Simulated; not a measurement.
`[BH2][GaH][CH2]CF` + `[CH3][AlH][SH]` → `[CH3][AlH][S]CF` + `[BH2][GaH][CH3]`  (substitution at a C–C bond)

Gas-phase electronic energies from the program, PBE0-D4/def2-TZVP geometries. CCSD(T)/CBS adds triple-zeta CCSD(T) − MP2 to the extrapolated MP2 energy (def2 sets, frozen cores). This one scheme is used for every species. DFT in def2-TZVPP. B3LYP here is the variant with VWN-RPA as its local correlation; programs differ in this. For Ga outer-core shells are correlated without core-valence functions, which leaves a few kJ/mol of doubt a bond. Scalar relativity is left out up to krypton. Each species was taken in one conformer, which may not be the lowest.

`[BH2][GaH][CH2]CF`:

Cartesian coordinates in Å:
```
B 1.413 1.324 1.682
Ga 0.947 0.485 -0.150
C -0.955 0.194 -0.756
C -1.028 -1.298 -0.631
F 0.049 -1.721 0.221
H 1.517 2.509 1.836
H 1.591 0.656 2.661
H 2.031 0.124 -1.239
H -1.673 0.702 -0.113
H -1.101 0.525 -1.785
H -1.929 -1.684 -0.151
H -0.862 -1.815 -1.577
```

`[CH3][AlH][SH]`:

Cartesian coordinates in Å:
```
C 0.757 -0.359 1.081
Al -0.045 0.046 -0.642
S -2.066 0.886 -0.671
H 1.005 -1.423 1.153
H 0.101 -0.109 1.918
H 1.695 0.191 1.212
H 0.665 -0.192 -2.038
H -2.112 0.960 -2.012
```

`[CH3][AlH][S]CF`:

Cartesian coordinates in Å:
```
C -2.062 0.856 -1.055
Al -0.343 0.073 -0.603
S 0.144 -0.289 1.503
C 1.870 -0.805 1.338
F 2.716 0.277 1.291
H -1.925 1.823 -1.551
H -2.692 1.017 -0.177
H -2.611 0.219 -1.755
H 0.765 -0.383 -1.641
H 2.121 -1.396 2.220
H 2.018 -1.390 0.429
```

`[BH2][GaH][CH3]`:

```xyz
9

B    -0.958    0.197    1.771
Ga   -0.599   -0.254   -0.217
C     1.118    0.037   -1.152
H    -1.377    1.264    2.121
H    -0.767   -0.593    2.653
H    -1.748   -0.886   -1.105
H     1.874    0.521   -0.535
H     1.509   -0.927   -1.490
H     0.950    0.642   -2.046
```

```
          level  ΔE (kJ/mol)
        PBE0-D4         23.5
        ωB97X-V         28.1
        ωB97M-V         28.9
           PBE0         22.6
          B3LYP         22.1
 MP2/def2-TZVPP         30.6
CCSD/def2-TZVPP         32.7
 CCSD/CBS(def2)         28.5
```

Question: What does CCSD(T)/CBS give? (An estimate is asked.)

Answer: The calculation gave: +28.0 kJ/mol. The listed levels differ from it by -4.5, 0.1, 0.9, -5.4, -5.9, 2.6, 4.7, 0.5 kJ/mol.

Largest T1 diagnostic among the species: 0.013.

From PBE to PBE0 (25 % exact exchange), in def2-TZVPP and without D4, ΔE moves by +3.2 kJ/mol.

CCSD(T)/CBS has its own doubt, a few kJ/mol and more with outer-core shells, so smaller differences from it don't rank the levels.

Wall-clock times of runs on species here (8 to 12 atoms): PBE0-D4/def2-TZVPP single point (4 runs), 2.2 to 4.3 s each on 2 to 4 threads; B97M-V/def2-TZVPP single point (2 runs), 6 to 7.5 s each on 2 threads; wB97X-V/def2-TZVPP single point (4 runs), 5.5 to 11 s each on 2 to 4 threads; PBE0-D4/def2-TZVP relaxation (4 runs), 21 to 97 s each on 2 to 4 threads; CCSD(T)/def2-TZVPP single point (4 runs), 3.6 s to 6.6 min each on 2 to 4 threads, plus one NVIDIA H100 GPU for one of the runs; PBE0-D4/def2-TZVP vibrational analysis (2 runs), 1.7 to 2.4 min each on 2 threads. They ran on AMD EPYC 7R13 or Arm Neoverse V1 (where recorded). Some hosts and some GPUs were shared, so the times are rough. The program was a development build.
